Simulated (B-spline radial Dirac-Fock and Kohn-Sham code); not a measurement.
## Atomic meitnerium: differential elastic cross section for electrons at 2 keV

Level of theory: relativistic (Dirac) partial waves in the static field of the Dirac-Fock atom with Furness-McCarthy exchange, without polarisation or absorption potentials; a radial finite-basis atomic code.

```tsv
θ (°)	dσ/dΩ (a₀²/sr)	Sherman function
0	208	0.000
1	198	0.000
2	171	0.000
3	136	0.000
5	73.1	0.000
7	35.8	0.000
10	13.3	-0.002
15	4.00	-0.012
20	1.82	-0.016
25	1.03	0.002
30	0.671	0.042
40	0.337	0.084
50	0.166	-0.069
60	0.101	-0.265
70	0.116	-0.014
80	0.119	0.234
90	0.0580	0.458
100	0.00862	-0.150
110	0.0617	-0.404
120	0.158	-0.150
130	0.149	-0.047
140	0.0366	0.044
150	0.0255	-0.284
160	0.282	-0.072
170	0.674	-0.028
180	0.865	0.000
```

The total elastic cross section is 8.58 a₀², the first transport cross section 1.62 a₀² and the second, weighted with (3/2) sin²θ, 1.62 a₀². The mean deflection is ⟨1 − cos θ⟩ = 0.189, and 7.7 % of the collisions scatter beyond 90°.

On this grid of angles the cross section has minima near 60°, 100°, 150°.

Phase shifts modulo π (rad) for κ = −1 to −5: -0.684, 0.019, 1.133, -0.806, 0.653.

Values without a named source are computed, but for edge energies of neutral atoms, which are taken from tables.
